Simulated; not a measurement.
Reactions of C2H5FGe, SMILES `C[CH2][Ge][F]`.

Computed with an electronic-structure code on PBE0-D4/def2-TZVP structures; ΔE is electronic, products minus reactants. CBS: MP2 limit from def2 TZ/QZ plus the TZ coupled-cluster correction, frozen cores. This one scheme is used for every species. Functionals use def2-TZVPP. B3LYP here is the variant with VWN-RPA as its local correlation; programs differ in this. Triplets are unrestricted, without spin–orbit coupling. Elements past krypton have def2 core potentials. For Ge, Sn outer-core shells are correlated without core-valence functions, which leaves a few kJ/mol of doubt a bond. Scalar relativity is left out up to krypton. Each species was taken in one conformer, which may not be the lowest.

| reaction | B3LYP-D4 (kJ/mol) | PBE0-D4 (kJ/mol) |
| --- | --- | --- |
| `C[CH2][Ge][F]` + `C[S][Sn][NH2]` → `C[CH2][Ge][NH2]` + `C[S][Sn][F]` | -33 | -33 |
| `C[CH2][Ge][F]` + H₂O → `C[CH2][Ge][OH]` + H–F | 30 | 26 |
| `C[CH2][Ge][F]` + HCl → `C[CH2][Ge][Cl]` + H–F | -14 | -22 |
| `C[CH2][Ge][F]` → `[CH3][Ge][F]` + `[CH2]` (triplet) | 417 | 422 |
| `C[CH2][Ge][F]` + `[NH2][Al]([NH2])[OH]` → `C[NH][Al]([NH2])[OH]` + `[CH3][Ge][F]` | 30 | 32 |

Question: Give the CCSD(T)/CBS values in the same order. (Best estimate.)

Answer: Computed: -33, 24, -20, 425, 36 kJ/mol.

Largest T1 diagnostic: 0.016, for `C[S][Sn][F]`.

Wall-clock times of runs on species here (2 to 12 atoms): PBE0-D4/def2-TZVPP single point (13 runs), 0.15 to 4 s each; PBE0-D4/def2-TZVP vibrational analysis (12 runs), 0.8 s to 2.7 min each. They ran on 2 to 4 threads of various AMD EPYC, Arm Neoverse and Intel Xeon processors (where recorded). Some hosts were shared with other jobs. The program was a development build.
